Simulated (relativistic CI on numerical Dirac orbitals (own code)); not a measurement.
Electric-dipole transitions in Fm⁸⁶⁺

Method of calculation: Dirac-Coulomb-Breit CI, KLI orbitals optimised for each configuration, QED by a radiative potential, unscaled Slater integrals (own radial code, finite nucleus).

CI space (outside the closed core [Ne]): 3s2.3p2, 3s2.3p.3d, 3s.3p3, 3s2.3d2, 3p4, 3s.3p2.3d, 3p2.3d2, 3s.3p.3d2, 3p3.3d, 3s2.3d.4s, 3s2.3d.4p, 3s2.3p.4s, 3s.3p.3d.4s, 3s2.3p.4p, 3p3.4s, 3s.3p.3d.4p, 3s2.3p.4d, 3p3.4p, 3s2.3p.4f, 3s.3p2.4s, 3p2.3d.4s, 3p2.3d.4p, 3s.3p2.4p, 3s.3p2.4d, 3s.3p2.4f, 3s2.4s2, 3s2.3p.5s, 3s2.4s.4p, 3s2.3p.5p, 3s2.3p.5d, 3s2.3p.5f, 3s2.4p2, 3s2.3p.5g, 3s.3p.4s2, 3s.3p.4s.4p, 3s.3p2.5s. Levels of other configurations are missing.

```csv
λ vac (Å),Lower,Upper,A (s⁻¹),gf,Branching (%)
2.0901,3s.3p3 3P°_2 [4],3s.3p2.4d 3D_3 [323],4.00e+14,1.84e+00,93.2
2.0937,3s2.3p2 3P_1 [2],3s2.3p.4d 3P°_2 [301],2.65e+14,8.71e-01,85.1
2.0941,3s2.3p2 1D_2 [3],3s2.3p.4d 3F°_3 [302],4.19e+14,1.93e+00,99.6
2.1774,3s2.3p.3d 3F°_2 [6],3s2.3p.4f 3G_3 [305],8.39e+14,4.17e+00,91.1
2.1808,3s.3p2.3d 3D_1 [8],3s.3p2.4f 3F°_2 [325],7.83e+14,2.79e+00,84.2
2.1838,3s.3p2.3d 3D_2 [9],3s.3p2.4f 3F°_3 [326],8.60e+14,4.30e+00,92.8
2.2044,3s2.3p.3d 3D°_1 [7],3s2.3p.4f 3F_2 [306],5.25e+14,1.91e+00,58.5
2.2947,3s2.3p.3d 3P°_2 [10],3s2.3p.4f 3D_3 [308],8.09e+14,4.47e+00,92.7
2.2949,3s2.3p.3d 3F°_3 [11],3s2.3p.4f 3G_4 [310],8.64e+14,6.14e+00,99.4
2.2961,3s.3p2.3d 3D_3 [12],3s.3p2.4f 3F°_4 [327],8.74e+14,6.22e+00,99.4
2.3018,3s.3p2.3d 3D_2 [13],3s.3p2.4f 3F°_3 [328],8.41e+14,4.67e+00,95.5
6.2164,3s2.3p2 3P_0 [1],3s2.3p.3d 3D°_1 [7],8.92e+13,1.55e+00,100.0
6.2281,3s2.3p2 3P_1 [2],3s2.3p.3d 3P°_1 [24],7.71e+13,1.35e+00,94.0
6.2293,3s2.3p.3d 3P°_2 [10],3s2.3d2 3P_2 [76],5.87e+13,1.71e+00,74.0
6.2332,3s.3p2.3d 3D_2 [9],3s.3p.3d2 3D°_2 [72],7.61e+13,2.22e+00,82.4
6.2474,3s.3p3 1P°_1 [5],3s.3p2.3d 3D_1 [42],8.56e+13,1.50e+00,91.9
6.2527,3s2.3p.3d 3F°_3 [11],3s2.3d2 1G_4 [75],6.28e+13,3.31e+00,97.6
6.2563,3s2.3p2 1D_2 [3],3s.3p3 1D°_2 [25],7.48e+13,2.19e+00,75.5
6.2638,3s.3p2.3d 3D_3 [12],3s.3p.3d2 3F°_4 [96],6.49e+13,3.43e+00,97.6
6.2678,3s.3p3 3P°_2 [4],3s.3p2.3d 3D_2 [39],5.12e+13,1.51e+00,74.7
6.2780,3s.3p2.3d 3D_2 [13],3s.3p.3d2 3G°_3 [99],5.00e+13,2.07e+00,79.5
6.2843,3s2.3p.3d 3F°_3 [11],3s2.3d2 3F_3 [74],5.15e+13,2.13e+00,66.2
6.2947,3s.3p2.3d 3D_3 [12],3s.3p.3d2 5D°_3 [94],4.98e+13,2.07e+00,95.9
6.3257,3s2.3p2 1D_2 [3],3s2.3p.3d 3F°_3 [22],3.78e+13,1.59e+00,99.9
6.3306,3s.3p3 3P°_2 [4],3s.3p2.3d 3D_3 [34],3.09e+13,1.30e+00,72.9
6.3583,3s2.3p.3d 3D°_1 [7],3s2.3d2 3F_2 [46],9.84e+13,2.98e+00,73.7
6.4163,3s.3p2.3d 3D_2 [9],3p3.3d 3F°_3 [58],4.48e+13,1.93e+00,99.2
6.4180,3s2.3p.3d 3F°_2 [6],3s.3p2.3d 3G_3 [36],3.73e+13,1.61e+00,81.2
6.4303,3s2.3p.3d 3F°_3 [22],3s.3p2.3d 3F_3 [129],5.93e+13,2.57e+00,56.4
6.5230,3s2.3d2 3F_2 [46],3s.3p.3d2 3G°_3 [163],1.02e+14,4.56e+00,69.5
```

Terms are leading LS components. Brackets give the number of a level in order of energy, since labels repeat. The list gives strong lines, with weight on those to low levels, without lines whose two gauges differ by over a factor of 2.5, among the lowest 400 of 1108 levels, so that lines to higher ones, which can be the strongest, are missing. Levels whose partners in the same complex of configurations lie outside the list can be far off, and so can their lines. Rates are taken at the computed energies, electric ones in the length gauge.

At this charge energies of transitions that change n are usually good to better than 1 %, and those within a shell (Δn = 0) to a few per cent.

LS names give the leading component of a level, which can be under half, so a name can repeat, a term be missing and a line seem to break the LS rules.

The run behind this took 2.6 s (wall time) on one thread (processor not recorded).
